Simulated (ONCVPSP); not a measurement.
## PBE ONCV dataset for terbium (Tb), scalar-relativistic all-electron reference.

The input file (ONCVPSP 4.0.1):

```
# ATOM AND REFERENCE CONFIGURATION
# atsym  z   nc   nv     iexc    psfile
  Tb 65.00   11    2        4      upf
#
#   n    l    f
    1    0    2.00
    2    0    2.00
    2    1    6.00
    3    0    2.00
    3    1    6.00
    3    2   10.00
    4    0    2.00
    4    1    6.00
    4    2   10.00
    5    0    2.00
    5    1    6.00
    4    3    9.00
    6    0    2.00
#
# PSEUDOPOTENTIAL AND OPTIMIZATION
# lmax
    3
#
#   l,   rc,      ep,       ncon, nbas, qcut
    0    3.05    0.00    4    7    2.30
    1    2.75    0.09    3    8    3.50
    2    2.40    0.42    4    7    3.70
    3    1.20    0.00    4    8   16.80
#
# LOCAL POTENTIAL
# lloc, lpopt,  rc(5),   dvloc0
    4    1    1.00   -1.00
#
# VANDERBILT-KLEINMAN-BYLANDER PROJECTORs
# l, nproj, debl
    0    3    3.50
    1    2    1.40
    2    2    2.60
    3    2    2.90
#
# MODEL CORE CHARGE
# icmod, fcfact, rcfact
    3    4.25    1.55
#
# LOG DERIVATIVE ANALYSIS
# epsh1, epsh2, depsh
   -2.00    5.00    0.02
#
# OUTPUT GRID
# rlmax, drl
    6.00    0.01
#
# TEST CONFIGURATIONS
# ncnf
    4
# nvcnf
#   n    l    f
    2
    4    3    9.00
    6    0    1.00
#
    2
    4    3    9.00
    6    0    0.00
#
    2
    4    3    8.00
    6    0    0.00
#
    3
    4    3    9.00
    6    0    0.00
    6    1    1.00
#
```

Command:

```bash
oncvpsp.x < Tb.dat > Tb.out
```

The program printed (shortened: citation, most of the input echo, consistency checks and plot data are left out):

```
ONCVPSP  (Optimized Norm-Conservinng Vanderbilt PSeudopotential)
scalar-relativistic version 4.0.1

sratom123: lschfb convergence ERROR n,l,iter=   4   3   4
```

The run stopped because the all-electron bound-state solver failed for one shell.

The run took about 0.04 s on one core of a shared server CPU.
